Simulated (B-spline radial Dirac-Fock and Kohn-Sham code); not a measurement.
**Db⁸³⁺: eigenvalues, ΔSCF and the reference**

System: the Db⁸³⁺ ion, [Ar] 3d4 (predicted ground configuration).

The density-functional columns are spherical, spin-unpolarised Dirac-Kohn-Sham results without Breit or QED terms: −ε is minus the orbital energy of the initial state and ΔSCF the difference of two total energies. The reference in the last column comes from Dirac-Fock (average of configuration) total-energy differences with a finite nucleus, the Breit interaction including its frequency dependence, and self-energy and vacuum-polarisation corrections. All numbers are from a B-spline atomic structure program, in eV; a selection of levels is shown. For the 1s level of heavy atoms much of the gap between ΔSCF and the reference is the Breit and QED part, -1184.6 eV here; for other levels the error of the functional can be larger.

```
     level    LDA −ε  LDA ΔSCF  Dirac-Fock
    K (1s)  168293.4  169334.0    168126.5
   L1 (2s)   38853.4   39103.6     39062.3
L2 (2p1/2)   38004.3   38324.1     38105.7
L3 (2p3/2)   30359.0   30596.4     30540.8
   M1 (3s)   14794.6   14895.8     14914.0
M2 (3p1/2)   14442.2   14551.8     14510.7
M3 (3p3/2)   12439.3   12532.4     12525.3
 M4,5 (3d)   11722.7   11829.4     11816.4
```

Values without a named source are computed, but for edge energies of neutral atoms, which are taken from tables.
